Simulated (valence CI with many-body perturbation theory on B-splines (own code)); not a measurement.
The numbers below are computed, except where a source is named.
Ladder of approximations for Hs CIV

Level of theory: valence CI with perturbative core correlation (CI+MBPT): three valence electrons over a frozen Dirac-Fock core [He], radial functions for each j: 11 s, 11 p, 9 d, 7 f, 5 g, 2 h, 1 i, with the one-electron correlation potential Σ1 (screened to all orders), the two-electron term Σ2, the three-electron term Σ3, Breit, model QED; selected single and double excitations, second order for the rest (own B-spline code, finite nucleus).

The last digits are not significant, and no measured levels were compared; by estimate large intervals hold to a few tenths of a per cent, small ones and those within an open d or f shell to about a per cent.

Each rung adds one term. CI alone is the Dirac-Coulomb CI over the frozen core; QED comes last and gives the full result, which names the levels. Energies are above (2s^2 2p1/2) J=1/2 on the same rung, in Ry.

Levels are named by their leading jj configuration (3d3/2^4 stands for four electrons in 3d with j = 3/2), which in mixed levels can hold well under half, so a name can repeat and another be missing. Letters in brackets count levels of one name in rising energy.

```
                     Level  CI alone
        (2s 2p1/2^2) J=1/2      36.6
        (2s^2 2p3/2) J=3/2     694.9
(2s 2p1/2 2p3/2) J=3/2 [a]     719.8
    (2s 2p1/2 2p3/2) J=5/2     725.6
(2s 2p1/2 2p3/2) J=3/2 [b]     734.2
    (2s 2p1/2 2p3/2) J=1/2     733.4
     (2p1/2^2 2p3/2) J=3/2     770.5
        (2s 2p3/2^2) J=5/2    1418.4
        (2s 2p3/2^2) J=1/2    1429.8
        (2s 2p3/2^2) J=3/2    1431.4
     (2p1/2 2p3/2^2) J=3/2    1459.1
     (2p1/2 2p3/2^2) J=5/2    1462.5
     (2p1/2 2p3/2^2) J=1/2    1467.4
           (2s^2 3s) J=1/2    2054.9
        (2s^2 3p1/2) J=1/2    2066.4
   (2s 2p1/2 3s) J=1/2 [a]    2078.5
```

Task: What do these energies become with core correlation, Breit and QED?

Result: (2s 2p1/2^2) J=1/2 37.8 (+1.28); (2s^2 2p3/2) J=3/2 686.8 (-8.09); (2s 2p1/2 2p3/2) J=3/2 [a] 712.0 (-7.80); (2s 2p1/2 2p3/2) J=5/2 714.7 (-10.86); (2s 2p1/2 2p3/2) J=3/2 [b] 725.2 (-9.03); (2s 2p1/2 2p3/2) J=1/2 725.6 (-7.79); (2p1/2^2 2p3/2) J=3/2 763.3 (-7.20); (2s 2p3/2^2) J=5/2 1400.9 (-17.49); (2s 2p3/2^2) J=1/2 1415.2 (-14.68); (2s 2p3/2^2) J=3/2 1415.3 (-16.13); (2p1/2 2p3/2^2) J=3/2 1443.0 (-16.13); (2p1/2 2p3/2^2) J=5/2 1443.9 (-18.59); (2p1/2 2p3/2^2) J=1/2 1452.1 (-15.34); (2s^2 3s) J=1/2 2046.4 (-8.53); (2s^2 3p1/2) J=1/2 2057.7 (-8.64); (2s 2p1/2 3s) J=1/2 [a] 2070.1 (-8.33).

Task: How does the ionisation energy move along the ladder, and which term matters most?

Result: CI alone 48257, + Σ1 48258, + Σ2 48258, + Σ3 48258, + Breit 48116, + QED 48095 eV. The largest step is Breit, -142 eV. NIST lists 48100 ± 500 eV (theoretical).

Time and hardware: the calculation behind this took 2.7 min (wall time) on one thread of Intel Xeon Platinum 8259CL (Skylake/Cascade Lake). The host was shared with other jobs.
